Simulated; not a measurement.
One change: `C[N](C)[Zn][OH]` becomes `C[N](C)[Cd][OH]`.

PBE0-D4/def2-TZVP geometries, multiplicity 1. Each molecule was computed in one conformer, which needn't be the lowest.

Elements past krypton have def2 core potentials. Scalar relativity is left out up to krypton.

```
                                                                                  property  `C[N](C)[Zn][OH]`
ideal-gas entropy at 298 K and 1 bar (rigid rotor, harmonic PBE0-D4/def2-TZVP) / J/(mol·K)                369
                                                       HOMO energy (B3LYP/def2-TZVPP) / eV              -5.67
                                          size of the dipole moment (B3LYP/def2-TZVPP) / D               1.67
                                                        LUMO energy (PBE0/def2-TZVPP) / eV              -0.61
                                                     HOMO energy (ωB97M-V/def2-TZVPP) / eV              -8.15
                                                         HOMO energy (PBE/def2-TZVPP) / eV              -4.62
```

(1) Give the same properties after the change, and the shifts. (An estimate is asked.)

Answers

(1) The program gave:
| property | `C[N](C)[Cd][OH]` | shift |
| --- | --- | --- |
| ideal-gas entropy at 298 K and 1 bar (rigid rotor, harmonic PBE0-D4/def2-TZVP) / J/(mol·K) | 372 | 3 |
| HOMO energy (B3LYP/def2-TZVPP) / eV | -5.65 | 0.02 |
| size of the dipole moment (B3LYP/def2-TZVPP) / D | 2.04 | 0.37 |
| LUMO energy (PBE0/def2-TZVPP) / eV | -1.00 | -0.39 |
| HOMO energy (ωB97M-V/def2-TZVPP) / eV | -8.08 | 0.07 |
| HOMO energy (PBE/def2-TZVPP) / eV | -4.61 | 0.01 |

Dipoles are sizes alone; their direction can turn.

Positive LUMOs are unbound, so they and the gaps depend on the basis.

B3LYP here is the variant with VWN-RPA as its local correlation; programs differ in this.

Wall times of runs on species here (12 atoms): PBE0-D4/def2-TZVPP single point (2 runs), 3.1 to 4.4 s each; B97M-V/def2-TZVPP single point (2 runs), 11 to 13 s each; wB97M-V/def2-TZVPP single point (2 runs), 12 to 17 s each; PBE0-D4/def2-TZVP relaxation (2 runs), 19 to 48 s each; PBE0-D4/def2-TZVP vibrational analysis (2 runs), 2.7 to 3.8 min each. They ran on 4 threads of Arm Neoverse V1 or Arm Neoverse V2. The hosts were shared, so the times are rough. The program was a development build.
